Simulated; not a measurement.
Species: Bh4.25+. Configuration: [Rn] 5f14 6d(up 2, down 0.75) (fractional occupations, a model configuration). Method: scalar-relativistic Kohn-Sham, LDA (Slater exchange, Perdew-Wang correlation), spin-polarised, spherical densities, point nucleus; computed with a radial shooting solver on a logarithmic mesh with Libxc functionals.

Unscreened Slater integrals over Kohn-Sham orbitals (hartree). They are taken over the spin-up orbitals.

\begin{tabular}{lr}
integral & value \\ \hline
F0(6d,6d) & 0.50127 \\
F2(6d,6d) & 0.27285 \\
F4(6d,6d) & 0.18460 \\
F0(6d,5f) & 0.61694 \\
F2(6d,5f) & 0.19236 \\
F4(6d,5f) & 0.098004 \\
G1(6d,5f) & 0.075865 \\
G3(6d,5f) & 0.065293 \\
G5(6d,5f) & 0.051802 \\
F0(6d,6p) & 0.56795 \\
F2(6d,6p) & 0.28339 \\
G1(6d,6p) & 0.31820 \\
G3(6d,6p) & 0.20148 \\
F0(5f,5f) & 1.0937 \\
F2(5f,5f) & 0.55278 \\
F4(5f,5f) & 0.36599 \\
F6(5f,5f) & 0.27087 \\
F0(5f,6p) & 0.80007 \\
F2(5f,6p) & 0.33107 \\
G2(5f,6p) & 0.17652 \\
G4(5f,6p) & 0.13717 \\
F0(6p,6p) & 0.68800 \\
F2(6p,6p) & 0.37835 \\
\end{tabular}

Derived for the open shells (J is the average intra-shell exchange parameter used in DFT+U). 6d: Racah B = F2/49 - 5 F4/441 = 0.003475 hartree, C = 35 F4/441 = 0.01465 hartree, C/B = 4.22, F4/F2 = 0.677, J = (F2 + F4)/14 = 0.03268 hartree.

The run behind this took 0.39 s of wall time on one thread (processor not recorded).
